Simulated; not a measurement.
Results of a calculation; reference values are marked as such.
Problem. Species: Th III. Configuration: [Rn] 5f1 6d1. Code: a radial shooting solver on a logarithmic mesh with Libxc functionals. Model: Dirac Kohn-Sham, PBE, spin-unpolarised, spherical densities, point nucleus; open shells are shared between the two j in proportion to 2j + 1.

Spin-orbit splittings of the eigenvalues, e(l+1/2) - e(l-1/2), with zeta = 2 splitting/(2l+1) and mean radii in bohr:

shell  occ.  splitting (eV)  zeta (eV)  <r> j=l-1/2  <r> j=l+1/2
2p        6            3435       2290      0.04745      0.05741
3p        6           786.8      524.5       0.1430       0.1610
3d       10           161.4      64.54       0.1390       0.1443
4p        6           202.8      135.2       0.3303       0.3663
4d       10           37.48      14.99       0.3643       0.3753
4f       14           9.552      2.729       0.3677       0.3732
5p        6           46.34      30.89       0.7293       0.8088
5d       10           6.779      2.711       0.9168       0.9457
5f        1          0.5989     0.1711        1.638        1.686
6p        6               ?          ?        1.741        1.964
6d        1          0.5969     0.2388        2.817        2.921
7p        0           1.158     0.7720        4.324        4.758

Estimate the 6p splitting.

Solution. 7.517 eV (zeta = 5.011 eV).

Time and hardware: the calculation behind this needed 0.34 s (wall time) on one thread (processor not recorded).
